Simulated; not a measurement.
Task: Charge is removed step by step from the 6p down level of the thorium ion Th3+, starting from [Hg] 5f1 6p(up 3, down 3). Level of theory: scalar-relativistic Kohn-Sham, PBE, spin-polarised, spherical densities, finite nucleus; open shells are filled with parallel spins first (spin-orbit coupling, left out, can overturn this in heavy ions); Fermi nuclear charge, rms radius 5.7848 fm (a radial shooting solver on a logarithmic mesh with Libxc functionals). At the starting occupation the eigenvalue is -42.598 eV. Estimate the energy to remove one whole electron from this level, the eigenvalue at the end, and how far E(n) bends from a straight line.

Result: Delta-SCF 47.991 eV; final eigenvalue -53.515 eV; the deviation from the straight line is -1.364 eV at 0.5 electron removed, the largest on the grid computed. Slater's transition state (half an electron removed) gives 48.008 eV. Integrating minus the eigenvalue over the occupation (Janak's theorem) gives 48.024 eV. In this scalar-relativistic scheme the density is built from large components alone, so the theorem holds only approximately. The mean slope of the eigenvalue, de/dn, is 10.9 eV per electron.

Run times: 9 timed runs behind this needed 0.33 to 0.34 s of wall time each (median 0.33 s), on one thread (processor not recorded).
